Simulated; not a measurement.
Re V, configuration [Xe] 4f14 5d3. All-electron calculation, Dirac Kohn-Sham, RPBE, spin-unpolarised, spherical densities, point nucleus; open shells are shared between the two j in proportion to 2j + 1. Program: a radial shooting solver on a logarithmic mesh with Libxc functionals.

X-ray form factor f0, the Fourier transform of the density (f0(0) = 71):

sin(theta)/lambda (1/angstrom),f0 (electrons)
0.05,70.417
0.1,68.754
0.15,66.239
0.2,63.166
0.25,59.816
0.3,56.411
0.4,49.973
0.5,44.371
0.6,39.605
0.8,31.963
1,26.164
1.25,21.036
1.5,17.768
2,14.054

The run behind this took 0.23 s on one thread (processor not recorded).
